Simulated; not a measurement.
`FCCOC(F)(F)F` → `FCOC(F)(F)F` + `[CH2]` (triplet)  (formal loss of a carbene)

Calculated with an electronic-structure code (gas phase, PBE0-D4/def2-TZVP geometries, no zero-point term in ΔE). CCSD(T)/CBS adds triple-zeta CCSD(T) − MP2 to the extrapolated MP2 energy (def2 sets, frozen cores). This one scheme is used for every species. DFT in def2-TZVPP. B3LYP here is the variant with VWN-RPA as its local correlation; programs differ in this. Triplets are unrestricted, without spin–orbit coupling. One conformer a species, not always the lowest.

`FCCOC(F)(F)F`:

Z-matrix (Å, degrees):
```
C
C 1 1.513
F 1 1.378 2 108.1
H 1 1.092 2 111.3 3 119.3
H 1 1.093 2 110.5 3 -118.9
O 2 1.430 1 109.2 3 174.1
H 2 1.090 1 110.2 3 57.2
H 2 1.092 1 111.1 3 -63.1
C 6 1.336 2 116.4 1 104.5
F 9 1.340 6 112.6 2 63.2
F 9 1.321 6 108.3 2 -176.9
F 9 1.343 6 112.6 2 -57.0
```

`FCOC(F)(F)F`:

```xyz
9

F    -1.998   -0.150    0.257
C    -0.981   -0.252   -0.638
O     0.007    0.696   -0.358
C     0.970    0.334    0.518
F     1.692   -0.698    0.062
F     1.773    1.367    0.682
F     0.480   -0.027    1.702
H    -0.580   -1.267   -0.596
H    -1.362   -0.003   -1.629
```

`[CH2]` (triplet):

Cartesian coordinates in Å:
```
C 0.026 0.273 -0.033
H -0.461 0.011 0.894
H 0.435 -0.284 -0.861
```

| level | ΔE (kJ/mol) |
| --- | --- |
| PBE0-D4 | 414.0 |
| B2PLYP | 409.1 |
| r2SCAN | 391.8 |
| B3LYP | 403.1 |
| MP2/def2-TZVPP | 417.4 |
| SCS-MP2/def2-TZVPP | 420.6 |
| CCSD(T)/def2-TZVPP | 407.3 |
| HF/def2-QZVPP | 275.6 |

(1) What does CCSD(T)/CBS give? (Best estimate.)

Largest T1 diagnostic among the species: 0.012.

Answers

(1) The calculation gave: +420.1 kJ/mol. The listed levels differ from it by -6.1, -11.0, -28.3, -17.0, -2.7, 0.5, -12.8, -144.5 kJ/mol.

In def2-TZVPP, CCSD(T) changes the Hartree–Fock value by +131.8 kJ/mol (the triples alone add +10.1 kJ/mol) and MP2 changes it by +141.9 kJ/mol. The D4 term adds +8.6 kJ/mol with B3LYP and +4.8 kJ/mol with PBE0; it sums over pairs of atoms, weighted by their polarisabilities, and B3LYP, whose exchange is more repulsive, gets the larger term. From PBE to PBE0 (25 % exact exchange), in def2-TZVPP and without D4, ΔE moves by −7.0 kJ/mol.

CCSD(T)/CBS has its own doubt, a few kJ/mol and more with outer-core shells, so smaller differences from it don't rank the levels.

Wall-clock times of runs on species here (3 to 12 atoms): PBE0-D4/def2-TZVPP single point (3 runs), 0.5 to 3.3 s each on 2 to 4 threads, plus one NVIDIA H100 GPU for one of the runs; CCSD(T)/def2-TZVPP single point (3 runs), 1 s to 5 min each on 2 to 4 threads, plus one NVIDIA H100 GPU for one of the runs; MP2/def2-QZVPP single point (2 runs), 6 to 21 s each on 2 to 4 threads, plus one NVIDIA H100 GPU for one of the runs; PBE0-D4/def2-TZVP vibrational analysis (2 runs), 1.9 s to 2.3 min each on 2 to 4 threads. They ran on AMD EPYC 7R13 or Arm Neoverse V1. The hosts and some GPUs were shared, so the times are rough. The program was a development build.
